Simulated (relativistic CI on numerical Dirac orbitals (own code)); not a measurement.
# Energy levels of Bh72+

Calculated at this level of theory: Dirac-Coulomb-Breit CI, separate exchange-only KLI orbitals for each configuration, model QED (radiative potential, 1s self-energy scaled to tabulated hydrogen-like ionisation energies), unscaled Slater integrals (own radial code, finite nucleus).

Configurations in the expansion (outside the closed core [Ar] 3d10): 4s2.4p5, 4s2.4p4.4d, 4s.4p6, 4s2.4p4.4f, 4s.4p5.4d, 4s.4p5.4f, 4s2.4p3.4d.4f, 4s.4p4.4d2, 4p6.4d, 4p6.4f, 4s.4p4.4f2, 4s2.4p4.5s, 4p5.4d.4f, 4s2.4p3.4f.5s, 4s2.4p4.5p, 4s.4p4.4d.5s, 4p6.5s, 4s2.4p4.5d, 4s.4p5.5s, 4s2.4p4.5f, 4s2.4p4.5g, 4s.4p5.5p, 4p5.4f.5s, 4s.4p5.5d, 4s2.4p4.6s, 4s.4p5.5f, 4s2.4p4.6p, 4s2.4p3.4d2, 4s2.4p2.4d3, 4s2.4p2.4d2.4f, 4s.4p3.4d3, 4s.4p3.4d2.4f, 4s2.4p2.4d2.5s, 4p5.4d2, 4p4.4d3, 4p4.4d2.4f, 4p4.4d2.5s, 4p5.4d.5s, 4p4.4d.4f.5s, 4p4.4d.5s2, 4s2.4p3.5s2, 4s2.4p2.4d.5s2, 4s2.4p2.4f.5s2, 4s.4p3.4d.5s2, 4s.4p3.4f.5s2. Double excitations out of closed p, d and f shells are left out; levels of such configurations are missing from the list, as are those of other unlisted configurations, and high levels can miss mixing partners. These lack a partner that the ground configuration has and come out too high: 4s2.4p4.5p, 4s2.4p4.5d, 4s.4p5.5s, 4s2.4p4.5f, 4s2.4p4.5g.

The lowest level is 4s2.4p5 2P°_3/2, with 100 % of that term; Hund's rules for 4s2.4p5 give 2P° with J = 3/2, in agreement.

| No. | Configuration | Term | J | E (eV) | % | Next component (%) | jj configuration (%) |
| --- | --- | --- | --- | --- | --- | --- | --- |
| 1 | 4s2.4p5 | 2P° | 3/2 | 0.000 | 100 |  | 4p3/2^3 (100) |
| 2 | 4s2.4p4.4d | 2D | 3/2 | 273.299 | 33 | 33 4D | 4p3/2^2 4d3/2 (100) |
| 3 | 4s2.4p4.4d | 4D | 5/2 | 279.480 | 33 | 27 2F | 4p3/2^2 4d3/2 (99) |
| 4 | 4s2.4p4.4d | 4P | 1/2 | 279.825 | 52 | 25 2P | 4p3/2^2 4d3/2 (99) |
| 5 | 4s2.4p4.4d | 2F | 7/2 | 281.273 | 37 | 29 2G | 4p3/2^2 4d3/2 (100) |
| 6 | 4s2.4p4.4d | 2D | 3/2 | 296.345 | 66 | 18 4F | 4p3/2^2 4d3/2 (99) |
| 7 | 4s2.4p4.4d | 2F | 7/2 | 407.373 | 49 | 41 4D | 4p3/2^2 4d5/2 (100) |
| 8 | 4s2.4p4.4d | 4F | 9/2 | 408.880 | 67 | 33 2G | 4p3/2^2 4d5/2 (100) |
| 9 | 4s2.4p4.4d | 2P | 1/2 | 417.013 | 62 | 21 2S | 4p3/2^2 4d5/2 (99) |
| 10 | 4s2.4p4.4d | 2D | 5/2 | 431.258 | 56 | 21 4P | 4p3/2^2 4d5/2 (100) |
| 11 | 4s2.4p4.4d | 2P | 3/2 | 440.852 | 44 | 33 2D | 4p3/2^2 4d5/2 (99) |
| 12 | 4s2.4p4.4d | 2D | 5/2 | 446.596 | 62 | 18 4D | 4p3/2^2 4d5/2 (98) |
| 13 | 4s2.4p3.4d2 | 4F° | 3/2 | 558.184 | 28 | 25 2D° | 4p3/2 4d3/2^2 (99) |
| 14 | 4s2.4p3.4d2 | 2F° | 5/2 | 564.590 | 24 | 23 4F° | 4p3/2 4d3/2^2 (99) |
| 15 | 4s2.4p3.4d2 | 4D° | 1/2 | 564.671 | 48 | 28 2P° | 4p3/2 4d3/2^2 (99) |
| 16 | 4s2.4p3.4d2 | 2G° | 7/2 | 565.711 | 26 | 21 2F° | 4p3/2 4d3/2^2 (99) |
| 17 | 4s2.4p3.4d2 | 2P° | 3/2 | 582.290 | 23 | 20 2D° | 4p3/2 4d3/2^2 (99) |
| 18 | 4s2.4p3.4d2 | 4G° | 9/2 | 690.670 | 32 | 17 2G° | 4p3/2 4d3/2 4d5/2 (99) |
| 19 | 4s2.4p3.4d2 | 2F° | 7/2 | 693.459 | 22 | 19 4F° | 4p3/2 4d3/2 4d5/2 (97) |
| 20 | 4s2.4p3.4d2 | 4D° | 5/2 | 701.003 | 26 | 22 4P° | 4p3/2 4d3/2 4d5/2 (98) |
| 21 | 4s2.4p3.4d2 | 2F° | 5/2 | 702.130 | 25 | 16 4D° | 4p3/2 4d3/2 4d5/2 (91) |
| 22 | 4s2.4p3.4d2 | 4P° | 1/2 | 702.642 | 38 | 20 2S° | 4p3/2 4d3/2 4d5/2 (92) |
| 23 | 4s2.4p3.4d2 | 4D° | 3/2 | 702.750 | 33 | 18 2D° | 4p3/2 4d3/2 4d5/2 (95) |
| 24 | 4s2.4p3.4d2 | 2H° | 11/2 | 703.702 | 42 | 31 4G° | 4p3/2 4d3/2 4d5/2 (98) |
| 25 | 4s2.4p3.4d2 | 2F° | 7/2 | 705.896 | 29 | 26 2G° | 4p3/2 4d3/2 4d5/2 (88) |
| 26 | 4s2.4p3.4d2 | 2G° | 9/2 | 710.048 | 25 | 16 2H° | 4p3/2 4d3/2 4d5/2 (64) |
| 27 | 4s2.4p5 | 2P° | 1/2 | 710.756 | 89 | 3 4s2.4p4.4f 4D° | 4p1/2 4p3/2^4 (89) |
| 28 | 4s2.4p3.4d2 | 2G° | 7/2 | 715.811 | 18 | 17 4F° | 4p3/2 4d3/2 4d5/2 (87) |
| 29 | 4s2.4p3.4d2 | 2F° | 5/2 | 719.112 | 24 | 22 2D° | 4p3/2 4d3/2 4d5/2 (92) |
| 30 | 4s2.4p3.4d2 | 2P° | 3/2 | 723.117 | 21 | 17 4P° | 4p3/2 4d3/2 4d5/2 (95) |

Energies count from the lowest computed level; ° marks odd parity. Filled j subshells are mostly left out of the jj labels.

The mean weight of the leading LS term, summed over parents, in these 30 levels is 41 %, and that of the leading jj configuration (from the same eigenvectors) 96 %, so jj coupling describes them better and the LS labels are nominal.

At this charge energies of transitions that change n are usually good to better than 1 %, and those within a shell (Δn = 0) to a few per cent.

LS names give the leading component of a level, which can be under half, so a name can repeat, a term be missing and a line seem to break the LS rules.

Time and hardware: the calculation behind this took 15 s of wall time on one thread of AMD EPYC 7B13 (Zen 3). The host was shared, so the time is rough.
